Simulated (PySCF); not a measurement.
The vertical singlet excitations below were computed for one of the candidates. Computed with TDDFT PBE0/def2-SVPD, vertical, gas phase, core orbitals frozen in the response (PySCF). Geometries: GFN2-xTB, one conformer each.

```csv
state,E (eV),λ (nm),f
S1,6.28,197.5,0.171
S2,6.42,193.2,0.211
S3,6.93,178.9,0.058
S4,7.04,176.1,0.034
S5,7.07,175.5,0.0007
S6,7.11,174.4,0.017
S7,7.31,169.5,0.039
S8,7.41,167.4,0.0008
```

Triplets computed (Tamm–Dancoff): 4.19, 6.18, 6.51 eV.

Question: Which structure fits? All have the formula C5H11ClSi.
A. `[SiH3][C@@H]1CCC[C@H]1Cl`
B. `[SiH3]C/C=C\CCCl`
C. `[SiH3][C@@H]1CC[C@@H](Cl)C1`

Answer: B. Its S1, at 6.28 eV, is the lowest among the candidates; the nearest of the others has S1 at 7.15 eV. S1 is HOMO→LUMO (53%), HOMO→LUMO+1 (42%). Löwdin shares by element: HOMO carbon 70% or more, silicon 7% (atoms not listed hold the other 22%); LUMO carbon 52% or more, chlorine 12% (atoms not listed hold the other 35%). At the same level the other candidates give, for their lowest levels:
- `[SiH3][C@@H]1CCC[C@H]1Cl`: 7.15 eV (f 0.001); 7.31 eV (f 0.001); 7.69 eV (f 0.065); 7.76 eV (f 0.006); 7.86 eV (f 0.009); T1 6.61 eV; HOMO -8.19, LUMO 0.26 eV
- `[SiH3][C@@H]1CC[C@@H](Cl)C1`: 7.15 eV (f 0.001); 7.22 eV (f 0.001); 7.51 eV (f 0.008); 7.75 eV (f 0.004); 7.94 eV (f 0.010); T1 6.49 eV; HOMO -8.13, LUMO 0.36 eV

The values belong to the conformer `[SiH3:1][CH2:2]/[CH:3]=[CH:4]\[CH2:5][CH2:6][Cl:7]`: Si1–C2–C3–C4 88°, C3–C4–C5–C6 -116°, C4–C5–C6–Cl7 178°.

Without π bonds the low states are Rydberg-like; a valence basis with one diffuse set may place them up to an eV too high.

Cost: 3 timed runs behind this (TDDFT PBE0/def2-SVPD; inputs of 18 atoms) took 1.7 to 1.9 min of wall time each, on one thread of Arm Neoverse N1. The hosts were shared, so the times are rough.
